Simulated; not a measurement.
Born–Oppenheimer molecular dynamics of C2H9FOSi2 (15 atoms, charge 0, multiplicity 1). It starts from a relaxed structure.

All numbers below come from RKS PBE0/STO-3G.

* ensemble: NVT, Nosé–Hoover chain
* time step: 0.5 fs
* steps asked: 250
* set temperature: 200 K
* thermostat: time constant 100 fs, chain length 3 (defaults)
* seed: 942112

First frame:

```xyz
15
Properties=species:S:1:pos:R:3
C -0.238 -0.718 1.907
Si 0.927 -0.715 0.434
O 0.691 -2.104 -0.555
Si 0.600 1.084 -0.883
C -1.195 1.183 -1.526
F -2.172 1.107 -0.514
H -0.127 -1.628 2.507
H -1.284 -0.650 1.593
H -0.033 0.134 2.563
H 2.278 -0.711 0.973
H 0.856 -2.879 0.082
H 1.464 1.054 -2.042
H 0.895 2.296 -0.154
H -1.323 2.132 -2.093
H -1.362 0.365 -2.262
```

(1) How far do the bonds stretch over the last three quarters of this one trajectory? (Pairs bonded in most of those frames.)

## Answers

(1) 
```csv
bond,mean (Å),spread (Å),shortest,longest
C1–Si2,1.881,0.025,1.83,1.92
C1–H7,1.096,0.016,1.06,1.13
C1–H8,1.096,0.016,1.07,1.12
C1–H9,1.098,0.029,1.05,1.15
Si2–O3,1.728,0.031,1.68,1.77
Si2–Si4,2.258,0.018,2.22,2.29
Si2–H10,1.455,0.016,1.43,1.48
O3–H11,1.019,0.021,0.99,1.05
Si4–C5,1.911,0.027,1.87,1.97
Si4–H12,1.447,0.018,1.41,1.48
Si4–H13,1.453,0.046,1.38,1.52
C5–F6,1.410,0.013,1.39,1.43
C5–H14,1.113,0.016,1.09,1.14
C5–H15,1.113,0.011,1.09,1.13
```

Mean temperature of the second half: 123 K. The conserved energy stayed within 0.25 meV per atom of its start (net change 0.16 meV per atom), so the integration is sound. The mean temperature of the second half is 38 % below the set value. A run of 0.12 ps of so small a system gives no equilibrium averages. Limits of this set-up: minimal basis.

Time of the run: 12 min on 1 thread of Arm Neoverse V1 (shared host), peak memory 0.11 GiB.
